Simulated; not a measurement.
Someone proposes this structure and relaxes it. C2H8FSi2 (charge +1), drawn as [CH2+][Si@@H](F)C[SiH3].

```xyz
13

Si    -1.8029     0.3708     0.0392
F      2.1910    -1.7498     0.3887
C      1.7900     0.9454    -0.5373
Si     1.0415    -0.7209    -0.2919
C     -0.4316    -0.6030     0.8529
H     -2.1848    -0.2787    -1.2237
H     -2.9660     0.4147     0.9373
H     -1.3462     1.7422    -0.2300
H      2.8181     1.1259    -0.2440
H      1.2042     1.7443    -0.9778
H      0.6144    -1.2642    -1.5899
H     -0.7983    -1.6246     1.0811
H     -0.1294    -0.1020     1.7954
```
Charge +1, spin multiplicity 1.

Question: Does this structure survive relaxation with PBE-D3(BJ)/def2-TZVP, restricted, and what comes out?

Answer: After 36 energy evaluations the energy has fallen by 48.4 kcal/mol and it rearranges. Against the intended bonding: Newly counted as bonds: C3–C5 (3.04 → 1.58 Å). The end point (C1): minimum.

Final geometry:
```xyz
13

Si    -1.7284     0.9831     0.3292
F      2.5505    -1.3216     1.1102
C      0.9406     0.3870    -0.6219
Si     1.7178    -1.1816    -0.2211
C     -0.2506    -0.2895     0.1677
H     -2.0803     1.3204    -1.0759
H     -2.8134     0.2819     1.0633
H     -1.1577     2.1388     1.0706
H      1.3444     1.2724    -0.1198
H      0.6976     0.5798    -1.6716
H      1.5023    -2.4705    -0.9080
H     -0.7041    -1.1579    -0.3457
H     -0.0187    -0.5424     1.2231
```

Another start of this set ends 30.9 kcal/mol lower at this level (bonds 5 C–H, 3 C–Si, 1 F–Si, 4 H–Si, 1 Si–Si; C1). Bonds are judged by distance (1.2 times the sum of covalent radii, 1.32 for bridging hydrogen, 1.5 where pieces are held stiffly; atoms across a flat four-ring of two O, N, S or halogen bridges, and doubly bridged s-block atoms, are not joined).
